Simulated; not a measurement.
Reactions of `CO[SiH](C)[SiH3]`.

Program: an electronic-structure code. Geometries: PBE0-D4/def2-TZVP. ΔE: electronic, gas phase. CBS: MP2 limit from def2 TZ/QZ plus the TZ coupled-cluster correction, frozen cores. This one scheme is used for every species. Functionals use def2-TZVPP. For Ge, Na outer-core shells are correlated without core-valence functions, which leaves a few kJ/mol of doubt a bond. Scalar relativity is left out up to krypton. Each species was taken in one conformer, which may not be the lowest.

```csv
reaction,B2PLYP (kJ/mol),CCSD(T)/CBS(def2) (kJ/mol)
`CO[SiH](C)[SiH3]` + `[Na][Cl]` → `CO[SiH]([SiH3])Cl` + `[CH3][Na]`,163,170
`CO[SiH](C)[SiH3]` + `BO[SiH2]S` → `BO[SiH2]SC` + `CO[SiH2][SiH3]`,58,58
`CO[SiH](C)[SiH3]` + `C[SiH](F)CF` → `C[SiH]([SiH3])CF` + `CO[SiH](C)F`,-27,-28
`CO[SiH](C)[SiH3]` + `C[O][Al]([F])[O]C` → `C[O][Al]([F])[O][SiH3]` + `CO[SiH](C)C`,-229,-230
`CO[SiH](C)[SiH3]` + `C=C(N)O` → `C=C(O)NC` + `C[SiH](O)[SiH3]`,-28,-31
`CO[SiH](C)[SiH3]` + HCl → `CO[SiH](C)Cl` + SiH₄,-128,-124
`CO[SiH](C)[SiH3]` + `O[Si](O)([SiH3])O[SiH3]` → `C[SiH]([SiH3])[SiH3]` + `CO[Si](O)(O)O[SiH3]`,-46,-50
`CO[SiH](C)[SiH3]` + `[BH]1[O][GeH2]1` → `[SiH3][B]1[O][GeH2]1` + `CO[SiH2]C`,-8,-5
`CO[SiH](C)[SiH3]` + H–F → `C[SiH](F)[SiH3]` + CH₃OH,-46,-39
`CO[SiH](C)[SiH3]` + `CO[SiH3]` → `[SiH3]O[SiH3]` + `CO[SiH](C)C`,-214,-215
```

Largest T1 diagnostic: 0.017, for `[BH]1[O][GeH2]1`.

Wall-clock times of runs on species here (2 to 15 atoms): PBE0-D4/def2-TZVPP single point (30 runs), 0.15 to 6.5 s each on 2 to 4 threads, plus one NVIDIA H100 GPU for 4 of the runs; PBE0-D4/def2-TZVP vibrational analysis (22 runs), 1.2 s to 3.8 min each on 2 to 4 threads. They ran on various AMD EPYC, Arm Neoverse and Intel Xeon processors (where recorded). Some hosts and some GPUs were shared, so the times are rough. The program was a development build.
